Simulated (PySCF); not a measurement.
Screening by computed properties: pick the candidate that meets the target.

Species are written as SMILES; each is one conformer at its optimised geometry, gas phase, non-relativistic unless stated; the electronic structure was computed with PySCF and density fitting.

The conformers computed, where there is a choice (atom-mapped SMILES and torsion angles):
- `[CH3:1][NH:2][SiH2:3][SiH2:4][PH2:5]`: C1–N2–Si3–Si4 -178°, N2–Si3–Si4–P5 171°, H–P5–Si4–Si3 69°, H–P5–Si4–Si3 162°
- `[CH:1]#[C:2][C:3]#[C:4][C:5]([NH2:6])=[O:7]`: H–N6–C5–C4 0°, H–N6–C5–C4 180°
- `[CH3:1][C+:2]([CH2:3][F:4])[CH:5]([F:6])[F:7]`: C1–C2–C3–F4 -173°, C1–C2–C5–F6 -123°
- `[F:1][C:2]([F:3])([F:4])[C:5]1=[CH:6][SiH2:7][CH:8]=[CH:9]1`: F1–C2–C5–C6 120°
- `[O:1]=[CH:2][c:3]1[cH:4][cH:5][s:6][cH:7]1`: O1–C2–C3–C4 180°
- `[CH2:1]=[CH:2][CH2:3][C:4]1([CH2:5][F:6])[CH:7]=[CH:8]1`: C1–C2–C3–C4 112°, C2–C3–C4–C5 82°, C3–C4–C5–F6 69°

The conformers of `F[C@@H]1C=CC=CCC1` and `FCC1=CC[C@@H]2C[C@H]12` aren't listed.

**Question.** Wanted: static isotropic polarisability between 47 au and 60 au (PBE0/def2-SVPD) and electronic spatial extent ⟨r²⟩ about the centre of nuclear charge below 1200 bohr² (PBE0/def2-SVPD), at GFN2-xTB geometries. Which candidate meets both?
A. `F[C@@H]1S[C@@H]1F`
B. `C#CC#CC(N)=O`
C. `FC(F)(F)C1=C[SiH2]C=C1`
D. `C[C+](CF)C(F)F`
E. `CN[SiH2][SiH2]P`

**Answer.** D. Computed values:
```csv
species,static isotropic polarisability,electronic spatial extent ⟨r²⟩ about the centre of nuclear charge
F[C@@H]1S[C@@H]1F,44.9 au,437 bohr²
C[C+](CF)C(F)F,50.0 au,740 bohr²
C#CC#CC(N)=O,77.6 au,1035 bohr²
FC(F)(F)C1=C[SiH2]C=C1,82.9 au,1438 bohr²
CN[SiH2][SiH2]P,106.4 au,1450 bohr²
```

**Question.** Wanted: lowest singlet excitation above 5.5 eV (TDDFT PBE0/def2-SVPD) and HOMO energy above -7.6 eV (PBE0/def2-SVPD), at GFN2-xTB geometries. Which candidate meets both?
A. `CN[SiH2][SiH2]P`
B. `C=CCC1(CF)C=C1`
C. `C(C#C)#CC(=O)N`
D. `C[C+](CF)C(F)F`
E. `FC(F)(F)C1=C[SiH2]C=C1`
F. `O=CC1=CSC=C1`

**Answer.** B. Computed values:
```
               species  lowest singlet excitation  HOMO energy
          O=CC1=CSC=C1                    3.74 eV     -7.49 eV
        C[C+](CF)C(F)F                    3.87 eV    -15.54 eV
        C(C#C)#CC(=O)N                    4.07 eV     -7.73 eV
FC(F)(F)C1=C[SiH2]C=C1                    4.44 eV     -7.39 eV
       CN[SiH2][SiH2]P                    5.10 eV     -6.84 eV
        C=CCC1(CF)C=C1                    5.81 eV     -7.23 eV
```

**Question.** Wanted: smallest rotational constant between 0.9 GHz and 1.1 GHz (GFN2-xTB) and dipole moment above 2.7 D (PBE0/def2-SVPD), at GFN2-xTB geometries. Which candidate meets both?
A. `C#CC#CC(N)=O`
B. `O=Cc1ccsc1`
C. `F[C@@H]1S[C@@H]1F`
D. `FC(F)(F)C1=C[SiH2]C=C1`

**Answer.** A. Computed values:
| species | smallest rotational constant | dipole moment |
| --- | --- | --- |
| FC(F)(F)C1=C[SiH2]C=C1 | 0.771 GHz | 2.82 D |
| C#CC#CC(N)=O | 1.021 GHz | 4.02 D |
| O=Cc1ccsc1 | 1.236 GHz | 3.37 D |
| F[C@@H]1S[C@@H]1F | 2.746 GHz | 2.49 D |

**Question.** Wanted: lowest triplet excitation (Tamm–Dancoff) below 2.8 eV (TDA PBE0/def2-SVPD) and HOMO–LUMO gap below 5.7 eV (PBE0/def2-SVPD), at GFN2-xTB geometries. Which candidate meets both?
A. `FC(F)(F)C1=C[SiH2]C=C1`
B. `CN[SiH2][SiH2]P`
C. `F[C@@H]1C=CC=CCC1`
D. `FCC1=CC[C@@H]2C[C@H]12`
E. `C[C+](CF)C(F)F`
F. `C#CC#CC(N)=O`

**Answer.** A. Computed values:
```csv
species,lowest triplet excitation (Tamm–Dancoff),HOMO–LUMO gap
FC(F)(F)C1=C[SiH2]C=C1,2.66 eV,5.28 eV
F[C@@H]1C=CC=CCC1,2.96 eV,5.57 eV
C[C+](CF)C(F)F,3.33 eV,5.45 eV
C#CC#CC(N)=O,3.50 eV,5.78 eV
FCC1=CC[C@@H]2C[C@H]12,4.12 eV,7.05 eV
CN[SiH2][SiH2]P,4.86 eV,6.36 eV
```

Time and hardware: 9 timed runs behind this (TDDFT PBE0/def2-SVPD; inputs of 7 to 17 atoms) needed 5.7 s to 2.4 min of wall time each (median 56 s), on one thread of various AMD EPYC, Arm Neoverse and Intel Xeon processors (where recorded). Some hosts were shared with other jobs, which can slow a run.
